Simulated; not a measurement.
The structure below was handed to an optimiser as a first guess. [SH3]+, start shape: trigonal planar.

```xyz
4

S      0.0000     0.0000     0.0000
H      1.3939     0.0000     0.0000
H     -0.6969     1.2071     0.0000
H     -0.6969    -1.2071     0.0000
```
Charge +1, spin multiplicity 1.

### Question
Does this structure survive relaxation with frozen-core CCSD(T)/def2-TZVP, restricted, and what comes out?

### Answer
After 4 energy evaluations the energy has fallen by 11.04 kJ/mol and the intended bonds are there, in a shape that is trigonal planar. The end point (D3h): first-order saddle, 1125i cm⁻¹. The lowest imaginary mode moves mainly H2, H3, H4. The symmetry of the start probably held the run here.
Pushed off the saddle, the structure relaxes by a further 131.7 kJ/mol and now the bonds are those of the previous point, in a shape that is pyramidal, angles summing to 284° (now against before: sorted bond angles differing by up to 25°). The end point (C3v): minimum.

Final geometry:
```xyz
4

S      0.0000     0.0000    -0.3936
H      1.1495     0.0000     0.3249
H     -0.5747     0.9955     0.3249
H     -0.5747    -0.9955     0.3249
```

Bonds are judged by distance (1.2 times the sum of covalent radii, 1.32 for bridging hydrogen, 1.5 where pieces are held stiffly; atoms across a flat four-ring of two O, N, S or halogen bridges, and doubly bridged s-block atoms, are not joined).
